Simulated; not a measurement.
One start relaxed at several levels (unnamed code in def2-TZVP; r2SCAN unrestricted, B3LYP (VWN5) unrestricted, PBE0 unrestricted): hexafluorodisilane, multiplicity 1.

```xyz
8

F      1.8990    -0.2939    -1.2417
Si     1.0872    -0.0582     0.1311
F      1.7951     1.2163     0.7511
F      1.6297    -1.2556     1.0204
Si    -1.1111     0.0481    -0.1318
F     -1.6493     1.2850    -1.0346
F     -1.7890    -1.2148    -0.7610
F     -1.8615     0.2731     1.2666
```
Charge 0, spin multiplicity 1.

Bonds are judged by distance (1.2 times the sum of covalent radii, 1.32 for bridging hydrogen, 1.5 where pieces are held stiffly; atoms across a flat four-ring of two O, N, S or halogen bridges, and doubly bridged s-block atoms, are not joined).

```json
[
 {"level": "r2SCAN", "first stationary point": "minimum", "lowering from it (kcal/mol)": "0.0", "final structure": "same bonds", "point group": "D3d", "F–Si bonds (Å)": "1.577", "Si–Si bonds (Å)": "2.329", "lowest mode (cm⁻¹)": "22", "rough cost (core-s, shared machine)": "300"},
 {"level": "B3LYP (VWN5)", "first stationary point": "minimum", "lowering from it (kcal/mol)": "0.0", "final structure": "same bonds", "point group": "D3d", "F–Si bonds (Å)": "1.581", "Si–Si bonds (Å)": "2.337", "lowest mode (cm⁻¹)": "24", "rough cost (core-s, shared machine)": "400"},
 {"level": "PBE0", "first stationary point": "minimum", "lowering from it (kcal/mol)": "0.0", "final structure": "same bonds", "point group": "D3d", "F–Si bonds (Å)": "1.574", "Si–Si bonds (Å)": "2.332", "lowest mode (cm⁻¹)": "23", "rough cost (core-s, shared machine)": "400"}
]
```

No other multiplicity that converged ends lower. At the end point <S²> = 0.00.
